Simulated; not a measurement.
A geometry relaxed with PBE-D3(BJ)/def2-SVP, charge 0, multiplicity 1:

```xyz
26

N      2.0092    -0.4413     0.0139
N     -1.4544    -1.0652    -0.0386
H      3.1480    -2.0880    -0.7147
H     -0.3471    -2.6055     0.8989
C      2.3845    -1.8330     0.0648
C     -1.2811     3.0518     0.3292
C     -0.3357     2.3896    -0.6763
H     -1.6018    -3.1938    -0.2445
H     -0.7571     2.4128    -1.7026
H      1.5136    -2.4954    -0.1086
H      2.8358    -2.1239     1.0489
H     -2.2614     2.5355     0.3861
H     -0.8616     3.0588     1.3561
H     -2.0761    -2.5477     1.3575
H     -3.1610    -1.3871    -1.2941
In     0.0949     0.2882    -0.2458
H     -2.8252     0.3209    -0.8645
C      3.1308     0.4572     0.1499
H      3.9081     0.2898    -0.6401
C     -1.3621    -2.3967     0.5070
C     -2.7857    -0.7185    -0.4761
H     -1.4876     4.1102     0.0565
H      0.6418     2.9109    -0.7236
H     -3.5370    -0.7904     0.3528
H      3.6569     0.3429     1.1331
H      2.8111     1.5177     0.0746
```

Task: Write the SMILES of this molecule.

Result: `C[CH2][In]([N](C)C)[N](C)C`
